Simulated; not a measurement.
RuCp(CO)2 (C7H5O2Ru). The state is a doublet with charge 0. Geometry PBE-D4/def2-SVP.

```xyz
15

Ru    0.5065   -0.3440    0.6490
C     0.3388    1.4498   -0.7410
C    -0.6275    1.6393    0.3002
C    -1.5511    0.5444    0.2554
C    -1.1797   -0.3089   -0.8512
C    -0.0141    0.2494   -1.4657
H     1.1739    2.1204   -0.9758
H    -0.6361    2.4597    1.0287
H    -2.4145    0.4014    0.9159
H    -1.7072   -1.2149   -1.1725
H     0.5092   -0.1532   -2.3411
C     2.2896   -0.8563    0.4452
O     3.3930   -1.1793    0.2420
C     0.1081   -1.9054    1.5903
O    -0.1891   -2.9023    2.1206
```

In the def2 sets Ru takes a core potential, while STO-3G treats all electrons; there is no spin–orbit coupling. At HF/STO-3G the charge 0 doublet is spin-contaminated (final ⟨S²⟩ up to 1.09, 0.75 for a pure state).

**Question.** Estimate the α-spin orbital energies around the gap (eV) with HF/STO-3G, PBE-D4/def2-TZVP, r2SCAN-D4/def2-TZVP, PBE0-D4/def2-SVP, PBE0-D4/def2-TZVP.

**Answer.** 
| orbital | HF/STO-3G | PBE-D4/def2-TZVP | r2SCAN-D4/def2-TZVP | PBE0-D4/def2-SVP | PBE0-D4/def2-TZVP |
| --- | --- | --- | --- | --- | --- |
| HOMO−5 | -9.44 | -7.85 | -8.11 | -9.09 | -9.08 |
| HOMO−4 | -8.58 | -7.34 | -7.53 | -8.41 | -8.41 |
| HOMO−3 | -8.18 | -6.70 | -6.95 | -7.97 | -7.96 |
| HOMO−2 | -7.68 | -6.06 | -6.29 | -7.25 | -7.29 |
| HOMO−1 | -7.46 | -5.88 | -6.17 | -7.21 | -7.24 |
| HOMO | -5.51 | -4.77 | -5.07 | -5.77 | -5.80 |
| LUMO | 6.84 | -1.76 | -1.59 | -0.69 | -0.76 |
| LUMO+1 | 7.39 | -1.19 | -1.05 | -0.28 | -0.34 |
| LUMO+2 | 8.23 | -0.93 | -0.70 | 0.14 | 0.07 |
| LUMO+3 | 8.71 | -0.87 | -0.64 | 0.22 | 0.16 |
| LUMO+4 | 8.86 | -0.76 | -0.54 | 0.48 | 0.37 |
| LUMO+5 | 9.09 | -0.38 | -0.11 | 0.77 | 0.56 |
| β HOMO | -3.82 | -5.61 | -5.79 | -6.70 | -6.73 |
| β LUMO | 6.34 | -3.94 | -3.66 | -2.73 | -2.80 |

Timing: 5 timed runs behind this (inputs of 15 atoms) took 3.2 to 36 s of wall time each (median 13 s), on 4 threads of Arm Neoverse V2. Among them: PBE0-D4/def2-SVP single point, 8 s; PBE-D4/def2-TZVP single point, 13 s; r2SCAN-D4/def2-TZVP single point, 32 s; PBE0-D4/def2-TZVP single point, 36 s. Launch command: `dft run in.yaml --threads 4 --pin off --events-out ev --progress --plain --max-ram 6963MiB`. This isn't a like-for-like benchmark. The hosts were shared, and the program was a development build.
